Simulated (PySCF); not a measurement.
Someone meant to run CAMB3LYP/def2-SVP, TDA (PySCF) on OV (SMILES [O]=[V]), quartet, geometry from GFN2-xTB (such geometries of metal compounds can be far from the true shape).

The PySCF input:
```python
from pyscf import gto, scf, dft, tdscf

mol = gto.M(
    atom='''
V    -0.000000   -0.000000   -0.393109
O     0.000000    0.000000    1.130189
''',
    basis='def2-svp',
    charge=0,
    spin=3,
    verbose=4,
)

mf = dft.UKS(mol)
mf.xc = 'camb3lyp'
mf.kernel()
td = mf.TDA()
td.nstates = 5
td.analyze()
td.kernel()
```

Output, abridged:

```
diis_space = 8
diis_damp = 0
SCF conv_tol = 1e-09
SCF conv_tol_grad = None
SCF max_cycles = 50
direct_scf = True
direct_scf_tol = 1e-13
number electrons alpha = 17  beta = 14
XC library pyscf.dft.libxc version 7.1.2
    S. Lehtola, C. Steigemann, M. J. T. Oliveira, and M. A. L. Marques,  SoftwareX 7, 1–5 (2018)
XC functionals = camb3lyp
    T. Yanai, D. P. Tew, and N. C. Handy,  Chem. Phys. Lett. 393, 51 (2004)
radial grids:
    Treutler-Ahlrichs [JCP 102, 346 (1995); DOI:10.1063/1.469408] (M4) radial grids

becke partition: Becke, JCP 88, 2547 (1988); DOI:10.1063/1.454033
pruning grids: <function nwchem_prune>
grids dens level: 3
symmetrized grids: False
atomic radii adjust function: <function treutler_atomic_radii_adjust>
small_rho_cutoff = 0
Set gradient conv threshold to 3.16228e-05
tot grids = 34992
init E= -1018.65574818937

cycle= 1 E= -1018.83316032797  delta_E= -0.177  |g|= 0.657  |ddm|= 1.71
cycle= 2 E= -1017.26138794025  delta_E= 1.57  |g|= 2.22  |ddm|= 1.44
cycle= 3 E= -1018.99441484333  delta_E= -1.73  |g|= 0.202  |ddm|= 1.06
cycle= 4 E= -1019.01061987258  delta_E= -0.0162  |g|= 0.0755  |ddm|= 0.232
cycle= 5 E= -1019.01349158838  delta_E= -0.00287  |g|= 0.017  |ddm|= 0.0692
cycle= 6 E= -1019.01392808854  delta_E= -0.000437  |g|= 0.00697  |ddm|= 0.0418
cycle= 7 E= -1019.01412206676  delta_E= -0.000194  |g|= 0.0031  |ddm|= 0.0383
cycle= 8 E= -1019.01416440318  delta_E= -4.23e-05  |g|= 0.00121  |ddm|= 0.0232
cycle= 9 E= -1019.01416677577  delta_E= -2.37e-06  |g|= 0.000376  |ddm|= 0.00319
cycle= 10 E= -1019.01416732246  delta_E= -5.47e-07  |g|= 0.000126  |ddm|= 0.00192
cycle= 11 E= -1019.01416739541  delta_E= -7.3e-08  |g|= 4.97e-05  |ddm|= 0.000791
cycle= 12 E= -1019.01416740227  delta_E= -6.86e-09  |g|= 9.62e-06  |ddm|= 0.0003
cycle= 13 E= -1019.01416740249  delta_E= -2.19e-10  |g|= 2.26e-06  |ddm|= 4.64e-05
Extra cycle  E= -1019.0141674025  delta_E= -8.64e-12  |g|= 1.58e-06  |ddm|= 7.19e-06
converged SCF energy = -1019.0141674025  <S^2> = 3.7841338  2S+1 = 4.0170307
Traceback (most recent call last):
  File "input.py", line 19, in <module>
  File "site-packages/pyscf/tdscf/uhf.py", line 573, in analyze
TypeError: unsupported operand type(s) for *: 'NoneType' and 'float'
```

Q: What went wrong, and how is it mended?

A: td.analyze() was called ahead of td.kernel(). The run stops with an error: `TypeError: unsupported operand type(s) for *: 'NoneType' and 'float'`. Mend: kernel first.
```diff
 td.nstates = 5
+td.kernel()
 td.analyze()
-td.kernel()
```
The mended run converges to -1019.01417 Eh.
